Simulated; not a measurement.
Results of a calculation; reference values are marked as such.
Effect of the nuclear size on neutral moscovium, [Rn] 5f14 6d10 7s2 7p3. Code: a radial shooting solver on a logarithmic mesh with Libxc functionals. Model: Dirac Kohn-Sham, relativistic LDA (MacDonald-Vosko exchange, VWN5 correlation), spin-unpolarised, spherical densities, finite nucleus; open shells fill j = l - 1/2 first; Fermi nuclear charge, rms radius 6.1 fm. The rms radius is varied about that value; shifts are against it.

[
 {"rms radius (fm)": "5.243", "total energy shift (eV)": "-955", "density at nucleus (e/bohr^3)": "5.233e+07", "1s1/2 shift (meV)": "-332000", "2s1/2 shift (meV)": "-73400", "6s1/2 shift (meV)": "-396", "6p1/2 shift (meV)": "-59.2", "7s1/2 shift (meV)": "-52.8", "7p1/2 shift (meV)": "-1.87", "7p3/2 shift (meV)": "3.53"},
 {"rms radius (fm)": "5.8106", "total energy shift (eV)": "-326", "density at nucleus (e/bohr^3)": "4.724e+07", "1s1/2 shift (meV)": "-113000", "2s1/2 shift (meV)": "-25000", "6s1/2 shift (meV)": "-135", "6p1/2 shift (meV)": "-20.2", "7s1/2 shift (meV)": "-18.0", "7p1/2 shift (meV)": "-0.640", "7p3/2 shift (meV)": "1.21"},
 {"rms radius (fm)": "6.1036", "total energy shift (eV)": "0", "density at nucleus (e/bohr^3)": "4.498e+07", "1s1/2 shift (meV)": "0.000", "2s1/2 shift (meV)": "0.000", "6s1/2 shift (meV)": "0.000", "6p1/2 shift (meV)": "0.000", "7s1/2 shift (meV)": "0.000", "7p1/2 shift (meV)": "0.000", "7p3/2 shift (meV)": "0.000"},
 {"rms radius (fm)": "6.5736", "total energy shift (eV)": "523", "density at nucleus (e/bohr^3)": "4.178e+07", "1s1/2 shift (meV)": "182000", "2s1/2 shift (meV)": "40100", "6s1/2 shift (meV)": "216", "6p1/2 shift (meV)": "32.6", "7s1/2 shift (meV)": "28.8", "7p1/2 shift (meV)": "1.04", "7p3/2 shift (meV)": "-1.94"},
 {"rms radius (fm)": "7.2938", "total energy shift (eV)": "1320", "density at nucleus (e/bohr^3)": "3.766e+07", "1s1/2 shift (meV)": "460000", "2s1/2 shift (meV)": "101000", "6s1/2 shift (meV)": "546", "6p1/2 shift (meV)": "83.0", "7s1/2 shift (meV)": "72.7", "7p1/2 shift (meV)": "2.64", "7p3/2 shift (meV)": "-4.93"}
]

Slopes of the eigenvalues against <r^2> in GHz/fm^2, as finite differences over the two radii next to the reference (eigenvalue slopes, not the field-shift constants of lines): 1s1/2 7540000, 2s1/2 1660000, 6s1/2 8970, 6p1/2 1350, 7s1/2 1200, 7p1/2 42.9, 7p3/2 -80.6.

Timing: 5 timed runs behind this took 0.21 to 0.23 s of wall time each (median 0.22 s), on one thread (processor not recorded).
